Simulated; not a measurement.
Results of a calculation; reference values are marked as such.
Cr+, configuration [Ar] 3d5. Code: a radial shooting solver on a logarithmic mesh with Libxc functionals. Model: scalar-relativistic Kohn-Sham, r2SCAN, spin-polarised, spherical densities, finite nucleus; open shells are filled with parallel spins first; meta-GGA in the generalised Kohn-Sham scheme; Fermi nuclear charge, rms radius 3.6452 fm.

Normalised radial functions P(r) = r R(r), r in bohr:

```
   r/bohr * 2p down, o 3s down (the largest magnitude, 1.9, reaches the edge; | marks zero, & curves that meet)
 0.004413                             *o
 0.006428                             * o
 0.009362                             *  o
  0.01353                             |*  o
   0.0197                             | * o
  0.02869                             |   *o
  0.04146                             |    o*
  0.06038                             |  o       *
  0.08794                            o|                *
   0.1271                        o    |                      *
   0.1851                    o        |                          *
   0.2695                       o     |                        *
   0.3894                             | o              *
   0.5672                             |      *     o
    0.826                             | *             o
    1.193                             *          o
    1.738                             *   o
    2.532                             *o
    3.658                             &
    5.327                             &
```

2p down: eigenvalue -570.60 eV, 0 radial nodes, <r> = 0.259 bohr, 90 % of the charge inside 0.425 bohr. 3s down: eigenvalue -79.221 eV, 2 radial nodes at r = 0.0831, 0.360 bohr, <r> = 0.907 bohr, 90 % of the charge inside 1.36 bohr.

Cost: the run behind this needed 0.13 s on one thread (processor not recorded).
